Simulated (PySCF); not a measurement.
Choosing a molecule for a target property.

All species are isolated and taken at one optimised geometry, non-relativistic unless stated; the electronic structure was computed with PySCF and density fitting.

The conformers computed, where there is a choice (atom-mapped SMILES and torsion angles):
- `[H]/[N:4]=[C:3](/[C:2]#[CH:1])[C@H:5]([CH3:6])[CH:7]=[CH2:8]`: C2–C3–C5–C6 -78°, C3–C5–C7–C8 99°
- `[CH3:1][O:2][SiH2:3][O:4][CH2:5][O:6][SiH3:7]`: C1–O2–Si3–O4 -178°, O2–Si3–O4–C5 -179°, Si3–O4–C5–O6 101°, O4–C5–O6–Si7 -42°
- `[CH3:1][c:2]1[cH:3][cH:4][cH:5][cH:6][c:7]1[NH2:8]`: H–N8–C7–C6 155°, H–N8–C7–C6 19°
- `[CH3:1][CH2:2][C@@H:3]1[C@H:4]([CH3:5])[P@H+:6]1[CH3:7]`: C1–C2–C3–C4 155°
- `[CH3:1][CH2:2][CH2:3][O:4][C@H:5]([CH3:6])[F:7]`: C1–C2–C3–O4 -172°, C2–C3–O4–C5 -77°, C3–O4–C5–C6 -165°
- `[CH:1]#[C:2][CH2:3][N:4]([CH3:5])[CH2:6][C:7]#[CH:8]`: C2–C3–N4–C5 68°, C3–N4–C6–C7 -62°
- `[F:1][CH2:2][O:3][CH2:4][C@H:5]([F:6])[Cl:7]`: F1–C2–O3–C4 -68°, C2–O3–C4–C5 -75°, O3–C4–C5–F6 81°

The conformers of `N#C[C@@H]1C[C@H]2C[C@@H]1C2`, `C#C[C@H]1CCCC=N1` and `C[C@H]1CCC=C1C#N` aren't listed.

**Question.** Wanted: HOMO energy above -7 eV (PBE0/def2-SVPD) and electronic spatial extent ⟨r²⟩ about the centre of nuclear charge below 1030 bohr² (PBE0/def2-SVPD), at GFN2-xTB geometries. Which candidate meets both?
A. `C(CO[C@H](C)F)C`
B. `CC[C@@H]1[C@H](C)[P@H+]1C`
C. `CO[SiH2]OCO[SiH3]`
D. `[H]/N=C(/C#C)[C@H](C)C=C`
E. `FCOC[C@H](F)Cl`
F. `CC1=CC=CC=C1N`
G. `C#CCN(C)CC#C`

**Answer.** F. Computed values:
```
                  species  HOMO energy  electronic spatial extent ⟨r²⟩ about the centre of nuclear charge
CC[C@@H]1[C@H](C)[P@H+]1C    -12.87 eV                                                         1133 bohr²
           FCOC[C@H](F)Cl     -8.76 eV                                                          985 bohr²
          C(CO[C@H](C)F)C     -8.25 eV                                                         1077 bohr²
        CO[SiH2]OCO[SiH3]     -8.11 eV                                                         1592 bohr²
 [H]/N=C(/C#C)[C@H](C)C=C     -7.65 eV                                                         1065 bohr²
             C#CCN(C)CC#C     -6.68 eV                                                         1149 bohr²
            CC1=CC=CC=C1N     -5.86 eV                                                          912 bohr²
```

**Question.** Wanted: HOMO–LUMO gap below 7 eV (PBE0/def2-SVPD) and dipole moment below 2.3 D (PBE0/def2-SVPD), at GFN2-xTB geometries. Which candidate meets both?
A. `[H]/N=C(/C#C)[C@H](C)C=C`
B. `FCOC[C@H](F)Cl`
C. `C#CCN(C)CC#C`
D. `CO[SiH2]OCO[SiH3]`
E. `CC1=CC=CC=C1N`

**Answer.** E. Computed values:
```csv
species,HOMO–LUMO gap,dipole moment
CC1=CC=CC=C1N,5.94 eV,1.71 D
[H]/N=C(/C#C)[C@H](C)C=C,6.45 eV,2.40 D
C#CCN(C)CC#C,7.15 eV,0.61 D
CO[SiH2]OCO[SiH3],8.04 eV,2.19 D
FCOC[C@H](F)Cl,8.90 eV,1.51 D
```

**Question.** Wanted: lowest triplet excitation (Tamm–Dancoff) between 5 eV and 7 eV (TDA PBE0/def2-SVPD) and lowest singlet excitation above 7.4 eV (TDDFT PBE0/def2-SVPD), at GFN2-xTB geometries. Which candidate meets both?
A. `CO[SiH2]OCO[SiH3]`
B. `C[C@H]1CCC=C1C#N`
C. `C#C[C@H]1CCCC=N1`
D. `N#C[C@@H]1C[C@H]2C[C@@H]1C2`
E. `C(CO[C@@H](F)C)C`
F. `CC[C@@H]1[C@H](C)[P@H+]1C`
G. `[H]/N=C(/C#C)[C@H](C)C=C`

**Answer.** D. Computed values:
| species | lowest triplet excitation (Tamm–Dancoff) | lowest singlet excitation |
| --- | --- | --- |
| C[C@H]1CCC=C1C#N | 3.56 eV | 5.86 eV |
| [H]/N=C(/C#C)[C@H](C)C=C | 3.84 eV | 4.61 eV |
| C#C[C@H]1CCCC=N1 | 4.12 eV | 4.86 eV |
| CC[C@@H]1[C@H](C)[P@H+]1C | 5.65 eV | 7.03 eV |
| N#C[C@@H]1C[C@H]2C[C@@H]1C2 | 6.41 eV | 7.71 eV |
| CO[SiH2]OCO[SiH3] | 6.53 eV | 6.78 eV |
| C(CO[C@@H](F)C)C | 7.74 eV | 7.90 eV |

Run times: 10 timed runs behind this (TDDFT PBE0/def2-SVPD; inputs of 12 to 21 atoms) took 24 to 94 s of wall time each (median 39 s), on one thread of various Arm Neoverse and Intel Xeon processors. The hosts were shared with other jobs.
